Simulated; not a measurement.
`C[CH](O)[GaH2]` + `C=N` → `C=[N][GaH2]` + `CCO` at 600 K and 1 bar (ligand exchange at a Ga–C bond).

Calculated with an electronic-structure code (gas phase, PBE0-D4/def2-TZVP geometries, no zero-point term in ΔE). CCSD(T)/CBS adds triple-zeta CCSD(T) − MP2 to the extrapolated MP2 energy (def2 sets, frozen cores). This one scheme is used for every species. For Ga outer-core shells are correlated without core-valence functions, which leaves a few kJ/mol of doubt a bond. Scalar relativity is left out up to krypton. Each species was taken in one conformer, which may not be the lowest. Close contacts that the SMILES don't draw, and that count in the energies: Ga···O 2.32 Å in `C[CH](O)[GaH2]`.

```
         species  CCSD(T)/CBS energy (Eh)  H − E (kJ/mol)  S (J/(mol·K))
`C[CH](O)[GaH2]`              -2079.39695           276.6          423.5
           `C=N`                -94.52360           129.6          259.4
   `C=[N][GaH2]`              -2019.05960           155.7          362.1
           `CCO`               -154.88256           250.6          328.9
```

H − E and S are ideal-gas, rigid-rotor, harmonic terms from PBE0-D4/def2-TZVP, for one conformer and one mirror image of each species. 1 Eh = 2625.50 kJ/mol, R = 8.31446 J/(mol·K).

Q: By hand: ΔE, ΔH, ΔS and ΔG.

A: ΔE = (-2019.05960) + (-154.88256) − (-2079.39695) − (-94.52360) = -0.02161 Eh = -56.7 kJ/mol. Δ(H − E) = 155.7 + 250.6 − 276.6 − 129.6 = 0.1, so ΔH = -56.6 kJ/mol. ΔS = 362.1 + 328.9 − 423.5 − 259.4 = 8.1 J/(mol·K). ΔG = -56.6 − 600 × (8.1)/1000 = -61.5 kJ/mol.

Q: By hand: the equilibrium constant, and the temperature at which ΔG would vanish if ΔH and ΔS stayed fixed.

A: log₁₀ K = −ΔG/(RT ln 10) = 5.4. ΔH and −TΔS have one sign here, so there is no such temperature.

The number of gas molecules stays the same, so ΔS is small and ΔH decides. A doubt of 5 kJ/mol in ΔE shifts log₁₀ K by 0.4 here. Other conformers and mirror images would add mixing entropy, several J/(mol·K) or more a flexible species. These are equilibria of isolated gas molecules and say nothing of rates. Largest T1 diagnostic: 0.017 (customary marks: 0.02 for closed shells, 0.045 for open ones).

ΔS is within the doubt of such terms, so its sign, and with it that verdict, could turn.

Wall times of runs on species here (5 to 11 atoms): PBE0-D4/def2-TZVP relaxation (4 runs), 8.5 to 58 s each on 2 threads, plus one NVIDIA H100 GPU for one of the runs; PBE0-D4/def2-TZVP vibrational analysis (4 runs), 11 to 75 s each on 2 threads, plus one NVIDIA H100 GPU for one of the runs. They ran on AMD EPYC 7R13 or Intel Xeon Platinum 8559C (where recorded). Some hosts and some GPUs were shared, so the times are rough. The program was a development build.
